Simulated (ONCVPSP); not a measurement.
# Scattering properties, ONCV potential for fermium (Fm)

fermium, optimised norm-conserving Vanderbilt (ONCV), made with ONCVPSP 4.0.1 (PW91, fully relativistic). Core [Xe] 4f14 5d10, reference 5f11.5 6s2 6p6 6d0.5 7s2. Waves: 6s+7s: rc 1.80 bohr, ncon 3, nbas 7, qcut 5.4 1/bohr, 2 projectors; 6p: rc 2.35 bohr, ncon 4, nbas 7, qcut 6.3 1/bohr, 2 projectors, debl 0.7 Ha; 6d: rc 2.60 bohr, ncon 4, nbas 8, qcut 4.3 1/bohr, 1 projector; 5f: rc 1.60 bohr, ncon 4, nbas 9, qcut 9.6 1/bohr, 1 projector. Local part: polynomial inside 1.10 bohr (lpopt 4, dvloc0 6 Ha). Core correction: Teter function, fcfact 3, rcfact 1.4.

Open shells are filled in proportion to 2j + 1.

In the p channel the program set the typed energies aside and used -0.860, 0.250 Ha (j = l + 1/2; the other j can differ).

The phase is arctan(r·R′/R) of the radial function R(r), unwrapped; energies in Ha, scanned from -4 to 5 Ha. A pole is an energy at which the radial function vanishes at the test radius. The pseudo phase is shifted by a multiple of π to meet the all-electron one at the reference energy, and phase errors are pseudo minus all-electron; the curves can meet again beyond the range given. Levels narrower than the energy grid can be missing from the lists of poles.

**Question.** For each channel, where are the poles, and over which energies does the pseudopotential scatter like the atom?

**Answer.**

```tsv
channel	radius (bohr)	reference energy (Ha)	poles, all-electron	poles, pseudo	unbroken range about the reference energy with phases within 0.05 rad	phase error 1 Ha above the reference energy (rad)
s	1.82	-0.17	-1.66	-1.66, 3.31	below 1.8	-0.001
p3/2	2.39	-0.86	-0.49, 4.30	-0.49, 4.02	below 4.5	-0.000
p1/2	2.39	-1.41	-1.25, 3.30	-1.25, 3.20	below 4.3	-0.000
d5/2	2.64	-0.04	0.72, 4.62	0.69, 2.91	below 1.2	-0.020
d3/2	2.64	-0.05	0.61, 4.42	0.60, 3.10	below 1.3	-0.016
f7/2	1.63	-0.23	0.32	0.34	below 1.7	+0.013
f5/2	1.63	-0.31	0.20	0.22	below 1.5	+0.014
```

Note: no bound ghost flagged; GHOST(+) flagged for s at 89.6 eV.

Phases in the d5/2 channel:

```csv
E (Ha),all-electron,pseudo
-3.98,1.413,1.413
-3.50,1.400,1.400
-3.02,1.384,1.383
-2.54,1.362,1.361
-2.06,1.330,1.330
-1.58,1.280,1.280
-1.10,1.185,1.183
-0.62,0.911,0.908
-0.14,-0.525,-0.526
0.34,-1.393,-1.396
0.82,-1.603,-1.616
1.30,-1.755,-1.818
1.78,-2.047,-2.898
2.26,-3.486,-4.462
2.74,-4.364,-4.668
3.22,-4.546,-4.797
3.70,-4.627,-5.063
4.18,-4.677,-7.097
4.66,-4.716,-7.638
```

The ONCVPSP run behind this took 10 s (wall time) on one thread (processor not recorded).
